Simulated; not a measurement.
All-electron atom: Ra IX in [Hg].

All-electron calculation, non-relativistic Kohn-Sham, PBE, spin-polarised, spherical densities, point nucleus; relativity is left out, which matters for an element this heavy. Program: a radial shooting solver on a logarithmic mesh with Libxc functionals.

Energy parts (eV):
| part | energy |
|---|---|
| total | -628156.04 |
| kinetic | 628028.62 |
| electron-nucleus | -1483651.71 |
| Hartree | 238411.64 |
| exchange-correlation | -10944.60 |

Orbitals (lengths in bohr, moments of r in powers of bohr):
| orbital | occ. | eigenvalue (eV) | <r^4> |
|---|---|---|---|
| 1s | 2 | -91657.54 | 3.923e-07 |
| 2s | 2 | -15805.94 | 0.00006189 |
| 2p | 6 | -15268.82 | 0.00003847 |
| 3s | 2 | -3977.071 | 0.002023 |
| 3p | 6 | -3717.205 | 0.001764 |
| 3d | 10 | -3231.914 | 0.001139 |
| 4s | 2 | -1034.456 | 0.04074 |
| 4p | 6 | -916.7721 | 0.04245 |
| 4d | 10 | -698.1433 | 0.04570 |
| 4f | 14 | -397.5702 | 0.05204 |
| 5s | 2 | -286.3558 | 0.7776 |
| 5p | 6 | -242.7078 | 0.9648 |
| 5d | 10 | -167.5547 | 1.665 |
| 6s | 2 | -109.2198 | 13.29 |

The highest occupied level is 6s at -109.22 eV. The electron density at the nucleus is 4.912e+05 e/bohr^3. For comparison, the ionisation energy in NIST's Atomic Spectra Database is 124 eV (theoretical). In exact Kohn-Sham theory the highest level is minus the ionisation energy, but local and semilocal functionals leave it too shallow, through self-interaction and a potential that decays too fast; potentials with the right tail come closer. Virial ratio -V/T = 2.00020. Summed over all electrons, <r^2> = 29.29 bohr^2, which gives a Langevin (diamagnetic) susceptibility term of -23.2 x 10^-6 cm^3/mol.

Time and hardware: the calculation behind this needed 0.22 s (wall time) on one thread (processor not recorded).
